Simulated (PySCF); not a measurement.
GaN (SMILES [N]=[Ga]), triplet, at a GFN2-xTB geometry (such geometries of metal compounds can be far from the true shape).

Here is a job for PySCF.
```python
from pyscf import gto, scf, dft
import numpy

mol = gto.M(
    atom='''
Ga   -0.000000   -0.000000   -0.330326
N     0.000000    0.000000    1.462874
''',
    basis='aug-cc-pvtz',
    charge=0,
    spin=2,
    verbose=4,
)
print('smallest overlap eigenvalue', numpy.linalg.eigvalsh(mol.intor('int1e_ovlp'))[0])

mf = dft.UKS(mol)
mf.xc = 'camb3lyp'
mf = mf.density_fit(auxbasis='def2-universal-jkfit')
mf.kernel()
mf.analyze()
```

What is the computed HOMO energy (PySCF with DF-CAMB3LYP/aug-cc-pVTZ)?

-7.98 eV

Give the nuclear repulsion energy at the level DF-CAMB3LYP/aug-cc-pVTZ.

64.0372 Eh

Predict the number of basis functions from DF-CAMB3LYP/aug-cc-pVTZ.

105

Predict the <S^2> from DF-CAMB3LYP/aug-cc-pVTZ.

2.023

These values belong to the state on which the SCF converged, which isn't shown to be the lowest.
